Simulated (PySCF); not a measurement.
## Two-component Hartree-Fock for No⁹³⁺ (nobelium, charge +93)

Start: [He] 2s2 2p5; 2p1/2 filled at m_j = -1/2, +1/2; 2p3/2 filled at m_j = -1/2, +1/2, +3/2. Calculated with PySCF 2.14 in an even-tempered Gaussian basis (16 s from 100 bohr⁻², ratio 2.4; 14 p from 130 bohr⁻², ratio 2.4; 5 d from 430 bohr⁻², ratio 2.6; 4 f from 650 bohr⁻², ratio 2.6): generalised Hartree-Fock with the X2C-1e Hamiltonian and a Gaussian nucleus; one run each with spin-orbit coupling (SO) switched off, then screened by Boettger's factors.

| spinor shell | electrons | ε, spin-free (eV) | ε, screened SO (eV) | weight of nominal j (screened SO) | rms radius, screened SO (bohr) |
| --- | --- | --- | --- | --- | --- |
| 1s1/2 | 2 | -161423.6 | -161262.8 | 1.000 | 0.0129 |
| 2s1/2 | 2 | -39725.7 | -39680.4 | 1.000 | 0.0516 |
| 2p1/2 | 2 | -33878.4 | -38945.7 | 1.000 | 0.0426 |
| 2p3/2 | 3 | -33878.4 | -32234.4 | 1.000 | 0.0530 |

```
   quantity     spin-free   screened SO
E (hartree)  -21878.72933  -22075.71687
        M_J           3/2           3/2
       ⟨J²⟩         3.750         3.750
       ⟨L²⟩         2.000         2.122
       ⟨S²⟩         0.750         0.872
```

Each row is a mean over spinors that exchange with the open shell spreads, by up to 100.18 eV (2s1/2).

Breit and QED terms are absent; they matter most for the inner s and p1/2 levels.

Densities and radii are taken from the X2C orbitals without a picture-change correction, which distorts them close to the nucleus.

Without spin-orbit coupling the j labels of p, d and f shells carry no meaning; the spin-free column gives the mean over the occupied spinors of each nl shell.
